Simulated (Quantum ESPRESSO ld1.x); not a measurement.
Values are calculated unless marked as measured or tabulated.
Question: The mean radii <r> (bohr) of the occupied orbitals of an atom or ion are listed with their occupations. Code: ld1.x of Quantum ESPRESSO 7.5. Model: scalar-relativistic Kohn-Sham, relativistic LDA (MacDonald-Vosko exchange, VWN5 correlation), spin-unpolarised, spherical densities, point nucleus.

orbital  occ.      <r>
1s          2  0.01462
2s          2  0.06143
2p          6  0.05658
3s          2   0.1584
3p          6   0.1616
3d         10   0.1465
4s          2   0.3449
4p          6   0.3697
4d         10   0.3848
4f         14   0.3877
5s          2   0.7325
5p          6   0.8263
5d         10   0.9940
6s          1    1.644
6p          5    1.989
5f          1    1.857

Name the element and its charge.

Answer: Z = 88, radium, charge +3: Ra3+ in [Xe] 4f14 5d10 6s1 6p5 5f1. The 1s radius gives Z: for a bare nucleus <r> = (2 gamma + 1)/(2Z) with gamma = sqrt(1 - (Z/c)^2), 0.01439 bohr for Z = 88, and screening makes it slightly larger (0.01462 here). The occupations add up to 85, and the charge is Z minus that.

Run time: the calculation behind this took 1.2 s (wall time) on one thread (processor not recorded).
